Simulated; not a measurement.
input.yaml

```yaml
crystal:
  periodic: [false, false, false]
  atoms:
    - { symbol: Si, position_ang: [-0.889471, -0.69298, -0.779859] }
    - { symbol: Si, position_ang: [0.155545, 1.300782, -0.196161] }
    - { symbol: F, position_ang: [-0.614639, -1.086867, -2.313864] }
    - { symbol: F, position_ang: [-0.385521, -1.934955, 0.113474] }
    - { symbol: F, position_ang: [-2.483643, -0.60882, -0.592635] }
    - { symbol: H, position_ang: [1.803798, -0.854652, 2.222219] }
    - { symbol: H, position_ang: [1.316329, -1.255166, 1.796233] }
    - { symbol: H, position_ang: [-0.146104, 1.607586, 1.231889] }
    - { symbol: H, position_ang: [1.62491, 1.148057, -0.401165] }
    - { symbol: H, position_ang: [-0.381202, 2.376815, -1.080031] }
basis:
  gaussian: { orbitals: def2-SVP }
hamiltonian:
  xc: pbe0
neb:
  order_check: false
  images: 9
  f_tol: 0.05
  max_iterations: 60
  final_atoms:
    - { symbol: Si, position_ang: [-0.77620845, -1.91056464, -0.45484113] }
    - { symbol: Si, position_ang: [0.81509873, 1.89610367, 0.47174861] }
    - { symbol: F, position_ang: [-0.68919269, -1.66633477, -2.03159961] }
    - { symbol: F, position_ang: [-1.87784152, -3.03653522, -0.18560531] }
    - { symbol: F, position_ang: [-1.29001714, -0.55345687, 0.22525638] }
    - { symbol: H, position_ang: [1.34282636, 0.69327367, 1.18407944] }
    - { symbol: H, position_ang: [0.52444261, -2.30758547, 0.09145636] }
    - { symbol: H, position_ang: [-0.45613688, 2.34310884, 1.1078678] }
    - { symbol: H, position_ang: [1.82915959, 2.98955029, 0.55284912] }
    - { symbol: H, position_ang: [0.57787139, 1.55224051, -0.96111164] }
  initial_path:
    images:
      - { positions_ang: [[-0.889471, -0.69298, -0.779859], [0.155545, 1.300782, -0.196161], [-0.614639, -1.086867, -2.313864], [-0.385521, -1.934955, 0.113474], [-2.483643, -0.60882, -0.592635], [1.803798, -0.854652, 2.222219], [1.316329, -1.255166, 1.796233], [-0.146104, 1.607586, 1.231889], [1.62491, 1.148057, -0.401165], [-0.381202, 2.376815, -1.080031]] }
      - { positions_ang: [[-0.86493013, -0.73601203, -0.71811884], [0.20167164, 1.30184409, -0.11484369], [-0.48372042, -1.24474861, -2.14306959], [-0.5643495, -1.93628522, 0.21913616], [-2.41146882, -0.62760618, -0.73375797], [1.71373505, -0.71200024, 1.96421911], [1.21271359, -1.17530746, 1.55184167], [-0.0748661, 1.55629298, 1.316646], [1.6350951, 1.16959415, -0.41385269], [-0.36387841, 2.40402852, -0.92810016]] }
      - { positions_ang: [[-0.84038927, -0.77904406, -0.65637867], [0.24779827, 1.30290618, -0.03352638], [-0.35280183, -1.40263022, -1.97227519], [-0.743178, -1.93761544, 0.32479832], [-2.33929465, -0.64639236, -0.87488093], [1.62367211, -0.56934848, 1.70621922], [1.10909819, -1.09544892, 1.30745034], [-0.00362821, 1.50499995, 1.40140301], [1.64528021, 1.19113129, -0.42654039], [-0.34655483, 2.43124205, -0.77616932]] }
      - { positions_ang: [[-0.8158484, -0.82207609, -0.59463851], [0.29392491, 1.30396828, 0.04779093], [-0.22188325, -1.56051183, -1.80148078], [-0.9220065, -1.93894565, 0.43046048], [-2.26712047, -0.66517854, -1.0160039], [1.53360916, -0.42669672, 1.44821932], [1.00548278, -1.01559038, 1.06305901], [0.06760969, 1.45370693, 1.48616001], [1.65546531, 1.21266844, -0.43922808], [-0.32923124, 2.45845557, -0.62423849]] }
      - { positions_ang: [[-0.79130753, -0.86510812, -0.53289835], [0.34005155, 1.30503037, 0.12910824], [-0.09096467, -1.71839344, -1.63068637], [-1.10083499, -1.94027587, 0.53612264], [-2.19494629, -0.68396472, -1.15712686], [1.44354622, -0.28404496, 1.19021943], [0.90186738, -0.93573184, 0.81866768], [0.13884758, 1.40241391, 1.57091702], [1.66565042, 1.23420558, -0.45191578], [-0.31190765, 2.48566909, -0.47230765]] }
      - { positions_ang: [[-0.76676666, -0.90814014, -0.47115818], [0.38617819, 1.30609246, 0.21042555], [0.03995391, -1.87627505, -1.45989197], [-1.27966349, -1.94160609, 0.6417848], [-2.12277212, -0.7027509, -1.29824983], [1.35348327, -0.1413932, 0.93221954], [0.79825197, -0.8558733, 0.57427635], [0.21008548, 1.35112088, 1.65567402], [1.67583552, 1.25574273, -0.46460347], [-0.29458407, 2.51288261, -0.32037681]] }
      - { positions_ang: [[-0.76865502, -1.10862504, -0.46789477], [0.47196229, 1.4240947, 0.26269016], [-0.10587541, -1.83428699, -1.5742335], [-1.3992991, -2.16059191, 0.47630678], [-1.95622112, -0.6728921, -0.99354859], [1.35135189, 0.02554017, 0.98259152], [0.7434901, -1.14621574, 0.47771235], [0.07684101, 1.54951848, 1.54611277], [1.70650033, 1.60250424, -0.26111295], [-0.12009298, 2.32075419, -0.44852378]] }
      - { positions_ang: [[-0.77054338, -1.30910994, -0.46463136], [0.5577464, 1.54209694, 0.31495477], [-0.25170473, -1.79229894, -1.68857503], [-1.5189347, -2.37957774, 0.31082876], [-1.78967013, -0.64303329, -0.68884735], [1.34922051, 0.19247354, 1.0329635], [0.68872823, -1.43655817, 0.38114835], [-0.05640346, 1.74791607, 1.43655153], [1.73716515, 1.94926575, -0.05762244], [0.05439812, 2.12862577, -0.57667074]] }
      - { positions_ang: [[-0.77243173, -1.50959484, -0.46136795], [0.64353051, 1.66009918, 0.36721939], [-0.39753405, -1.75031088, -1.80291655], [-1.63857031, -2.59856357, 0.14535073], [-1.62311913, -0.61317448, -0.3841461], [1.34708913, 0.35940692, 1.08333548], [0.63396636, -1.7269006, 0.28458435], [-0.18964793, 1.94631366, 1.32699029], [1.76782996, 2.29602727, 0.14586808], [0.22888921, 1.93649735, -0.70481771]] }
      - { positions_ang: [[-0.77432009, -1.71007974, -0.45810454], [0.72931462, 1.77810143, 0.419484], [-0.54336337, -1.70832282, -1.91725808], [-1.75820592, -2.81754939, -0.02012729], [-1.45656814, -0.58331568, -0.07944486], [1.34495774, 0.52634029, 1.13370746], [0.57920448, -2.01724304, 0.18802036], [-0.32289241, 2.14471125, 1.21742904], [1.79849477, 2.64278878, 0.3493586], [0.4033803, 1.74436893, -0.83296468]] }
      - { positions_ang: [[-0.77620845, -1.91056464, -0.45484113], [0.81509873, 1.89610367, 0.47174861], [-0.68919269, -1.66633477, -2.03159961], [-1.87784152, -3.03653522, -0.18560531], [-1.29001714, -0.55345687, 0.22525638], [1.34282636, 0.69327367, 1.18407944], [0.52444261, -2.30758547, 0.09145636], [-0.45613688, 2.34310884, 1.1078678], [1.82915959, 2.98955029, 0.55284912], [0.57787139, 1.55224051, -0.96111164]] }
```

Launched with:

```bash
$ dft run input.yaml --threads 2 --pin off --max-ram 3072MiB --backend cpu --events-out ev --progress --plain --runs-dir out
```

Hardware: 2 threads of Arm Neoverse V1, on a shared host.

Roughly how long does this run take, and how much memory?

13 min, with a peak of 0.25 GiB, for 37 band iterations.
